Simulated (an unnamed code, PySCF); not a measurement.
Energy difference 3 R1 → 4 P1, each structure at its B3LYP-D3(BJ)/def2-TZVP stationary point, reached from a drawn start (curvature not checked).
P1: C3H6 (SMILES C1CC1), charge 0, multiplicity 1.
R1: C4H8 (SMILES C1CCC1), charge 0, multiplicity 1.

P less R. No zero-point or thermal terms.

Correlated levels freeze the cores.

Codes used: unnamed code (Gaussian basis) for Hartree–Fock, density functionals and correlated methods; PySCF for the D3/D4 terms. No computed number here is a measurement.

```tsv
level	reaction energy (eV)
BLYP-D3(BJ)/def2-TZVPP	1.345
r2SCAN/def2-TZVPP	1.242
r2SCAN-D4/def2-TZVPP	1.281
PBE0/def2-TZVPP	1.357
PBE0-D4/def2-TZVPP	1.479
BHLYP-D3(BJ)/def2-TZVPP	1.511
MP2/cc-pVTZ	(withheld)
SCS-MP2/cc-pVQZ	(withheld)
CCSD/cc-pVDZ	(withheld)
```

Task: What belongs in the gaps?

Result: 
- MP2/cc-pVTZ, reaction energy (eV): 1.494
- SCS-MP2/cc-pVQZ, reaction energy (eV): 1.518
- CCSD/cc-pVDZ, reaction energy (eV): 1.827

The unnamed code is a program for electronic structure.
